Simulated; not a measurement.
Consider the redistribution: `[SiH3]NCBCl` + `C=CO[SiH2][SiH3]` → `[SiH3][SiH2]OBCl` + `C=CCN[SiH3]`.

Computed with an electronic-structure code on PBE0-D4/def2-TZVP structures; ΔE is electronic, products minus reactants. CBS: MP2 limit from def2 TZ/QZ plus the TZ coupled-cluster correction, frozen cores. Each species was taken in one conformer, which may not be the lowest.

`[SiH3]NCBCl`:

```xyz
12

Si   -0.810   -0.773   -1.361
N    -0.931   -0.219    0.266
C     0.028    0.721    0.821
B     1.497    0.202    0.894
Cl    2.789    1.347    1.168
H     0.585   -1.240   -1.576
H    -1.784   -1.879   -1.545
H    -1.084    0.267   -2.400
H    -1.865   -0.090    0.623
H    -0.200    0.885    1.889
H    -0.018    1.729    0.378
H     1.794   -0.951    0.842
```

`C=CO[SiH2][SiH3]`:

```xyz
13

C     0.218   -1.143    2.488
C     0.383   -0.181    1.594
O     1.023   -0.375    0.417
Si    0.890    0.624   -0.904
Si   -1.138    0.290   -2.033
H    -0.279   -0.923    3.423
H     0.577   -2.148    2.308
H     0.026    0.834    1.773
H     2.053    0.298   -1.765
H     0.986    2.043   -0.452
H    -1.200    1.201   -3.209
H    -2.283    0.594   -1.134
H    -1.255   -1.115   -2.505
```

`[SiH3][SiH2]OBCl`:

Z-matrix (Å, degrees):
```
Si
Si 1 2.346
H 1 1.487 2 110.9
H 1 1.488 2 107.7 3 119.2
H 1 1.487 2 110.9 3 -121.6
O 2 1.669 1 112.2 3 60.9
H 2 1.485 1 111.0 3 -58.6
H 2 1.485 1 110.9 3 -179.7
B 6 1.336 2 132.4 1 -0.2
Cl 9 1.756 6 119.3 2 179.9
H 9 1.197 6 122.8 2 -0.1
```

`C=CCN[SiH3]`:

```xyz
14

C    -0.962   -0.016   -2.407
C    -0.815   -0.237   -1.109
C    -0.243    0.754   -0.144
N     0.933    0.264    0.548
Si    0.894   -0.456    2.106
H    -0.681    0.935   -2.851
H    -1.370   -0.767   -3.073
H    -1.094   -1.201   -0.687
H    -0.997    1.007    0.612
H    -0.016    1.687   -0.674
H     1.677    0.001   -0.079
H     0.212    0.478    3.042
H     0.161   -1.757    2.193
H     2.300   -0.693    2.522
```

```
           species  CCSD/CBS(def2) energy (Eh)
     `[SiH3]NCBCl`                  -870.62252
`C=CO[SiH2][SiH3]`                  -734.20734
`[SiH3][SiH2]OBCl`                 -1141.59733
     `C=CCN[SiH3]`                  -463.30289
```

Task: Work out ΔE.

Result: ΔE = (-1141.59733) + (-463.30289) − (-870.62252) − (-734.20734) = -0.07036 Eh = -184.7 kJ/mol. CCSD(T)/CBS gives -183.9 kJ/mol.

Largest T1 diagnostic among the species: 0.013.

From PBE to PBE0 (25 % exact exchange), in def2-TZVPP and without D4, ΔE moves by −5.1 kJ/mol.

Wall-clock times of runs on species here (11 to 14 atoms): PBE0-D4/def2-TZVPP single point (4 runs), 2.5 to 4.2 s each; PBE0-D4/def2-TZVP relaxation (4 runs), 23 to 73 s each; CCSD(T)/def2-TZVPP single point (4 runs), 62 s to 5.4 min each; PBE0-D4/def2-TZVP vibrational analysis (2 runs), 3.8 to 4.2 min each. They ran on 4 threads of various Arm Neoverse and Intel Xeon processors (where recorded). Some hosts were shared, so the times are rough. The program was a development build.
